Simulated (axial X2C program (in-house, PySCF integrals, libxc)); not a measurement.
# Spin–orbit effects down a group: molecules with F, HF

Computed with an axial X2C code built on PySCF integrals, spin-free (one-electron X2C) or two-component (2c: spin–orbit coupling with atomic mean-field Coulomb and Gaunt terms, which also bring small scalar terms), in Dyall basis sets with cores contracted in-house; open shells are unrestricted.

Basis sets: As dyall-cv3z, F dyall-av3z, Mc dyall-cv3z, P dyall-v3z, Sb dyall-cv3z.

| molecule | spin-free state | Re (Å) | ωe (cm⁻¹) | De (eV) | 2c state | Re 2c (Å) | ωe 2c (cm⁻¹) | De 2c (eV) |
| --- | --- | --- | --- | --- | --- | --- | --- | --- |
| PF | M_S = 1, Λ = 0 | 1.580 | 900.3 | 2.74 | Ω = 1 | 1.580 | 900.1 | 2.73 |
| AsF | M_S = 1, Λ = 0 | 1.715 | 728.7 | 2.23 | Ω = 1 | 1.716 | 727.9 | 2.21 |
| SbF | M_S = 1, Λ = 0 | 1.897 | 647.1 | 2.23 | Ω = 1 | 1.899 | 644.7 | 2.18 |
| McF | M_S = 1, Λ = 0 | 2.139 | 518.8 | 1.63 | Ω = 0 | 2.331 | 374.8 | 2.24 |

Q: Work out the shifts from the spin-free to the two-component result.

A: 

| molecule | 2c state | ΔRe (Å) | Δωe (cm⁻¹) | ΔDe (eV) |
| --- | --- | --- | --- | --- |
| PF | Ω = 1 | 0.000 | -0.2 | -0.01 |
| AsF | Ω = 1 | 0.001 | -0.8 | -0.02 |
| SbF | Ω = 1 | 0.002 | -2.4 | -0.05 |
| McF | Ω = 0 | 0.192 | -144.0 | 0.61 |

Shifts of one unit in the last digit are rounding.

Each entry is the lowest single determinant of a limited PBE0 search at one distance. De goes to single-determinant-based atoms at the same level (for ions the charge split of lowest energy) and is withheld (n/a) where an atom does not fit its ground term or J level. Main or longest-lived isotopes. One determinant is a doubtful description, or other states lie close, for PF, AsF, SbF, McF; these need not be ground states, and all values refer to the states named. Some open-shell Ω = 0 determinants are out of reach, so the Ω given for PF, AsF, SbF need not be the lowest component. With several unpaired electrons the Ω given is that of one determinant, not necessarily of the lowest component.

Time and hardware: 8 timed runs behind this (inputs of 2 atoms) took 1 to 11 s of wall time each (median 2.7 s), on one thread of Intel Xeon at 2.3 GHz. The hosts were shared with other jobs, which can slow a run.
